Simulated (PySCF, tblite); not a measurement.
Isomers of C5H13N2 (doublet state), one GFN2-xTB conformer each. Single-point energies are computed at B3LYP/pcH-1 (PySCF, gas phase, no added dispersion term), electronic only. GFN2-xTB treats the open shell by occupation alone, and not every SCF solution was tested for stability.

Task: Rank them by B3LYP/pcH-1 energy, lowest first (kcal/mol).
A. `[CH3:1][CH2:2][CH2:3][NH:4][CH2:5][CH:6][NH2:7]` (doublet state) with C1–C2–C3–N4 -174°, C2–C3–N4–C5 179°, C3–N4–C5–C6 73°, N4–C5–C6–N7 77°, C5–C6–N7–H 169° and 39°
B. `[CH3:1][C@@H:2]([CH2:3][NH2:4])[CH2:5][CH:6][NH2:7]` (doublet state) with C1–C2–C3–N4 -63°, C2–C3–N4–H 180° and -62°, C1–C2–C5–C6 173°, C2–C5–C6–N7 90°, C5–C6–N7–H 165° and 35°

Result: B (0.0), A (3.2).

Neighbours under 5.0 kcal/mol apart (C[C@@H](CN)C[CH]N and CCCNC[CH]N) can change places with a better method, another conformer or zero-point energy. GFN2-xTB itself gives, in the same order: 2.1, 0.0. GFN2-xTB puts CCCNC[CH]N lowest instead.

Task: What happens when harmonic zero-point energies from GFN2-xTB frequencies are added?

Result: 
```csv
SMILES,ZPE (kcal/mol),electronic (kcal/mol),with ZPE (kcal/mol)
C[C@@H](CN)C[CH]N,111.6,0.0,0.0
CCCNC[CH]N,111.5,3.2,3.1
```

The zero-point energies span 0.1 kcal/mol. The order is unchanged.

Task: As an exercise, what shares would exp(−E/RT) give at 2000 K from these electronic energies alone (no entropy, no degeneracies)?

Result: RT = 3.974 kcal/mol: C[C@@H](CN)C[CH]N 68.9 %, CCCNC[CH]N 31.1 %.

Wall time of the runs with 20 atoms in the input: PySCF (2 runs), 78 s to 1.8 min each. They ran on one thread of Arm Neoverse V1 or Intel Xeon Platinum 8259CL. The hosts were shared with other jobs, which can slow a run.
